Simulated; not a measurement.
Reaction (ligand exchange at the Al–C bond): `[AlH2][C@H]1[SiH2][Si@@H]1S` + `O[SiH2][AlH2]` → `[AlH2][O][SiH2][AlH2]` + `S[SiH]1C[SiH2]1`

Program: an electronic-structure code. Geometries: PBE0-D4/def2-TZVP. ΔE: electronic, gas phase. CBS: MP2 limit from def2 TZ/QZ plus the TZ coupled-cluster correction, frozen cores. DFT in def2-TZVPP. B3LYP here is the variant with VWN-RPA as its local correlation; programs differ in this. One conformer a species, not always the lowest.

CCSD(T)/CBS gives -27.6 kcal/mol.

Task: Another level gave -28.3 kcal/mol. Which?
A. PBE0/def2-TZVPP
B. r2SCAN/def2-TZVPP
C. HF/def2-TZVPP
D. B3LYP-D4/def2-TZVPP

Result: B. r2SCAN -28.3, PBE0 -27.0, B3LYP-D4 -29.8, HF/def2-TZVPP -33.6 kcal/mol.

Largest T1 diagnostic among the species: 0.013.

The D4 term adds +1.3 kcal/mol with B3LYP and +0.7 kcal/mol with PBE0; it sums over pairs of atoms, weighted by their polarisabilities, and B3LYP, whose exchange is more repulsive, gets the larger term. In def2-TZVPP, CCSD(T) changes the Hartree–Fock value by +5.5 kcal/mol (the triples alone add +1.1 kcal/mol) and MP2 changes it by +5.9 kcal/mol.

CCSD(T)/CBS has its own doubt, a few kJ/mol and more with outer-core shells, so smaller differences from it don't rank the levels.

Wall-clock times of runs on species here (8 to 12 atoms): PBE0-D4/def2-TZVPP single point (4 runs), 4 to 5.5 s each; CCSD(T)/def2-TZVPP single point (4 runs), 46 s to 6.9 min each. They ran on 2 to 4 threads of various AMD EPYC and Arm Neoverse processors. The hosts were shared, and the program was a development build.
